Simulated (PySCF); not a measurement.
Molecule: SMILES Brc1cccs1, C4H3BrS.

Geometry:
```csv
atom,x (Å),y (Å),z (Å)
Br1,2.783,0.668,1.236
C2,1.088,0.398,0.511
C3,0.559,-0.783,0.062
C4,-0.767,-0.613,-0.428
C5,-1.206,0.681,-0.337
S6,-0.013,1.715,0.341
H7,1.101,-1.728,0.085
H8,-1.373,-1.425,-0.833
H9,-2.171,1.088,-0.638
```

Geometry PBE0-D3(BJ)/def2-SVP throughout; GIAO in PySCF 2.14, gas phase, one conformer, non-relativistic; equivalent atoms averaged; basis pcSseg-2.

Question: How do the absolute shieldings σ depend on the functional? (ppm; last column core-seconds on shared hosts with different chips, so compare them loosely)

Answer: 
```
functional                    kind     Br1    C2    C5    C3    C4     S6     H9     H7     H8  core-s
        HF            Hartree–Fock  2307.9  44.5  49.3  51.5  57.4  286.6  24.22  24.41  24.59      35
       LDA                     LDA  2028.7  32.3  41.4  38.6  41.5  175.6  23.61  23.63  23.61      54
       PBE                     GGA  2049.4  37.2  45.7  42.4  45.8  210.4  24.06  24.09  24.07      69
      BLYP                     GGA  2012.5  30.0  40.4  37.8  41.6  185.5  24.34  24.35  24.36      69
      BP86                     GGA  2041.6  36.6  45.5  42.5  45.8  205.2  24.14  24.16  24.15      67
      OPBE                     GGA  2088.6  49.4  55.9  52.2  55.3  258.2  24.01  24.06  24.02      65
       KT2                     GGA  2085.3  49.8  56.4  52.8  56.8  258.7  24.12  24.15  24.14      50
       KT3                     GGA  2078.2  49.7  56.6  53.3  57.2  266.0  24.29  24.34  24.32      48
     B97-D                     GGA  2034.6  39.1  48.8  46.3  49.6  218.9  24.34  24.37  24.36      50
     B3LYP           global hybrid  2078.1  31.7  40.9  39.7  43.9  200.1  24.21  24.28  24.32      42
      PBE0           global hybrid  2127.8  39.2  46.3  44.7  48.7  228.5  23.97  24.06  24.09      42
  mPW1PW91           global hybrid  2119.8  37.9  45.3  43.9  47.9  223.8  24.03  24.13  24.16      42
      WP04           global hybrid  1981.2  21.3  31.9  32.3  36.5  181.3  24.57  24.72  24.75      67
     B97-2           global hybrid  2110.1  41.0  48.7  47.1  50.9  236.3  24.14  24.23  24.25      62
 BHandHLYP           global hybrid  2167.4  35.0  42.6  43.1  47.9  226.0  24.12  24.25  24.36      63
 CAM-B3LYP  range-separated hybrid  2113.6  32.2  39.9  40.0  44.5  203.6  24.03  24.15  24.24      94
   wB97X-D  range-separated hybrid  2126.8  36.9  43.6  43.1  47.4  221.9  24.02  24.16  24.23      75
   LC-wPBE  range-separated hybrid  2156.9  37.7  42.0  42.5  47.0  229.2  23.85  24.05  24.15      98
```

Question: Which nucleus moves most, in ppm?

Answer: Br1 (bromine bonded to C): from 1981.2 ppm with WP04 to 2307.9 ppm with HF. The smallest spread is 0.96 ppm, at H9. Proton shifts span only some 12 ppm, so a few tenths of a ppm matter as much there as several ppm in carbon.

Relativistic effects, spin–orbit coupling among them, are left out; they matter for Br and for the light atoms bonded to it.

Hardware used for the timed runs behind this: one thread of Intel Xeon Platinum 8488C (where recorded). Some machines were shared with other jobs.
